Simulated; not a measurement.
Values are calculated unless marked as measured or tabulated.
The francium ion Fr3+, configuration [Hg] 6p4. Level of theory: scalar-relativistic Kohn-Sham, BLYP, spin-unpolarised, spherical densities, point nucleus (a radial shooting solver on a logarithmic mesh with Libxc functionals). Some entries of the table are withheld. Estimate them.

orbital  occ.  eigenvalue (Ry)  <r^2> (bohr^2)  <1/r> (bohr^-1)
1s          2        -7456.991       0.0003050            111.6
2s          2        -1365.846        0.004593            26.25
2p          6        -1154.344        0.004005            22.50
3s          2        -338.4455         0.02945            9.709
3p          6              (1)         0.03102            8.639
3d         10        -222.8550             (2)            8.065
4s          2        -83.41870          0.1382            4.212
4p          6        -63.92962          0.1598            3.747
4d         10              (3)          0.1764              (4)
4f         14        -19.99378          0.1863            3.019
5s          2        -18.34108          0.6275            1.844
5p          6        -12.58098          0.8055            1.590
5d         10         -6.25292           1.209            1.276
6s          2         -4.00511           3.250           0.7622
6p          4         -2.69483           4.840           0.6148
6d          0         -1.41901           10.03           0.4205
7s          0              (5)           15.11           0.3452
5f          0         -1.20102           5.794           0.6117

Answer. 
(1) 3p eigenvalue (Ry): -278.8710
(2) 3d <r^2> (bohr^2): 0.02575
(3) 4d eigenvalue (Ry): -42.86331
(4) 4d <1/r> (bohr^-1): 3.380
(5) 7s eigenvalue (Ry): -1.41630

Time and hardware: the calculation behind this took 0.26 s of wall time on one thread of Arm Neoverse N1. The host was shared with other jobs.
